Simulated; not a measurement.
Species: Cn. Configuration: [Rn] 5f14 6d10 7s2 (a chosen configuration; the ground configuration is not known). Method: scalar-relativistic Kohn-Sham, OLYP, spin-polarised, spherical densities, point nucleus; computed with a radial shooting solver on a logarithmic mesh with Libxc functionals.

Local quantities along the radius. ELF = 1/(1 + alpha^2) is the electron localisation function; alpha = (tau - tau_W)/tau_unif compares the Pauli kinetic energy density with that of the uniform gas (summed over spins). tau is taken from the large components.

r (bohr)     ELF    alpha
0.0009719  1.000  0.01660
0.001328   0.999  0.02253
0.001814   0.999  0.03224
0.002478   0.998  0.04951
0.003359   0.993  0.08201
0.004588   0.977   0.1536
0.006268   0.905   0.3232
0.008564   0.660   0.7185
0.0117     0.369    1.307
0.01586    0.372    1.298
0.02166    0.625   0.7752
0.02959    0.757   0.5663
0.04043    0.597   0.8219
0.05523    0.347    1.370
0.07546    0.572   0.8650
0.1023     0.676   0.6925
0.1397     0.360    1.334
0.1909     0.565   0.8773
0.2607     0.667   0.7059
0.3562     0.296    1.543
0.4866     0.606   0.8061
0.6595     0.568   0.8728
0.901      0.438    1.132
1.231      0.544   0.9156
1.682      0.530   0.9411
2.297      0.470    1.062
3.139      0.314    1.479
4.254      0.102    2.959
5.811      0.010    9.771
7.939      0.000    70.17

On this mesh the ELF has minima near r = 0.014, 0.055, 0.14, 0.36, 0.90 bohr, which separate the shells, and maxima near 0.030 (0.76), 0.088 (0.68), 0.22 (0.69), 0.57 (0.65), 1.4 (0.55).

The calculation behind this took 0.41 s of wall time on one thread (processor not recorded).
